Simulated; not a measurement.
Problem. Numerical settings for the neptunium ion Np+, [Rn] 5f4 6d1 7s1. All-electron calculation, Dirac Kohn-Sham, PBE, spin-unpolarised, spherical densities, finite nucleus; open shells fill j = l - 1/2 first; Fermi nuclear charge, rms radius 5.7436 fm. Program: a radial shooting solver on a logarithmic mesh with Libxc functionals. The defaults (mesh step 0.008 in ln r, mesh end at 40 bohr or more with all orbitals vanishing there, Anderson mixing 0.5 over 9 steps, residual threshold near 1e-9 with the energy settled to 1e-9 hartree or 1e-11 of itself, here a cap of 80 iterations) give E = -28859.843 hartree and 6d3/2 at -8.142 eV in 15 iterations. Run on one thread of a shared host, so times are rough (Arm Neoverse V2): 0.2 s of CPU time, 0.2 s wall, 15 iterations on 2398 mesh points. One setting is changed at a time: mesh step in ln r 0.02; mesh step in ln r 0.003; mesh step in ln r 0.005; residual threshold 0.01; residual threshold 1e-13; mixing 0.2; linear mixing, mixing 1; linear mixing, mixing 0.05; mixing history 2; iteration cap 8. Which runs fail to converge, and which converge to a wrong energy?

Solution. Not converged within the cap: linear mixing, mixing 1; linear mixing, mixing 0.05; iteration cap 8. No run marked as converged misses the energy by more than 1 mhartree.
